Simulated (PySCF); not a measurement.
# Finite-field polarisability of Mn²⁺ (manganese, charge +2)

[Ar] 3d5, high-spin 6S determinant. Computed with PySCF 2.14 in aug-cc-pVDZ, with the non-relativistic Hamiltonian (point nucleus). Frozen: [Ar]. Energy changes in a uniform field (μhartree):

```tsv
axis	F (au)	HF	MP2	CCSD	CCSD(T)
x	0.0079	-99.063	-105.554	-106.341	-106.747
x	0.0158	-396.453	-422.470	-425.630	-427.258
```

Problem. Derive α along x at CCSD(T) from the two fields.

Solution. With ΔE = −αF²/2 − γF⁴/24, α = −(16 ΔE(F) − ΔE(2F))/(6F²) = 3.420 bohr³.

Problem. And the mean polarisability at each level?

Solution. HF 3.174, MP2 3.382, CCSD 3.407, CCSD(T) 3.420 bohr³.

A double-zeta set is small for polarisabilities.
